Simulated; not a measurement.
Reactions of CH7BSiZn, SMILES `C[SiH2][BH][ZnH]`.

Gas-phase electronic energies from the program, PBE0-D4/def2-TZVP geometries. CBS: MP2 limit from def2 TZ/QZ plus the TZ coupled-cluster correction, frozen cores. This one scheme is used for every species. Functionals use def2-TZVPP. For Ge outer-core shells are correlated without core-valence functions, which leaves a few kJ/mol of doubt a bond. Scalar relativity is left out up to krypton. One conformer a species, not always the lowest.

```
                                                                      reaction  ωB97X-V (kcal/mol)
              `C[SiH2][BH][ZnH]` + `C[SiH2]O` → `C[SiH2][O][ZnH]` + `B[SiH2]C`               -21.5
                      `C[SiH2][BH][ZnH]` + `BCS` → `BB[SiH2]C` + `S[CH2][ZnH]`                -2.0
                        `C[SiH2][BH][ZnH]` + `CC` → `C[CH2][ZnH]` + `B[SiH2]C`                 5.2
`C[SiH2][BH][ZnH]` + `[CH3][Al]([OH])[F]` → `[OH][Al]([F])[ZnH]` + `CB[SiH2]C`               -12.7
                          `C[SiH2][BH][ZnH]` + NH₃ → `[NH2][ZnH]` + `B[SiH2]C`                -7.7
                             `C[SiH2][BH][ZnH]` + H₂S → `C[SiH2]BS` + `[ZnH2]`               -29.4
                                  `C[SiH2][BH][ZnH]` → `[SiH2]` + `C[BH][ZnH]`                55.1
             `C[SiH2][BH][ZnH]` + `BC(=C)Cl` → `Cl[BH][ZnH]` + `BC(=C)[SiH2]C`               -38.4
         `C[SiH2][BH][ZnH]` + `C[NH][ZnH]` → `C[SiH2][NH][ZnH]` + `C[BH][ZnH]`               -39.9
             `C[SiH2][BH][ZnH]` + `[OH][GeH3]` → `[ZnH][O][GeH3]` + `B[SiH2]C`               -18.4
```

Question: Give the CCSD(T)/CBS values in the same order. (Best estimate.)

Answer: the program gave: -21.7, -2.1, 5.1, -11.7, -7.5, -28.7, 53.1, -39.3, -41.3, -18.7 kcal/mol.

Largest T1 diagnostic: 0.016, for `[ZnH2]`.

Wall-clock times of runs on species here (3 to 14 atoms): PBE0-D4/def2-TZVPP single point (26 runs), 0.25 to 5.5 s each on 2 to 4 threads; wB97X-V/def2-TZVPP single point (26 runs), 0.45 to 15 s each on 2 to 4 threads; CCSD(T)/def2-TZVPP single point (14 runs), 0.3 s to 10 min each on 2 to 4 threads; PBE0-D4/def2-TZVP vibrational analysis (24 runs), 0.9 s to 5.9 min each on 2 to 4 threads, plus one NVIDIA H100 GPU for one of the runs. They ran on various AMD EPYC, Arm Neoverse and Intel Xeon processors (where recorded). Some hosts and some GPUs were shared, and the program was a development build.
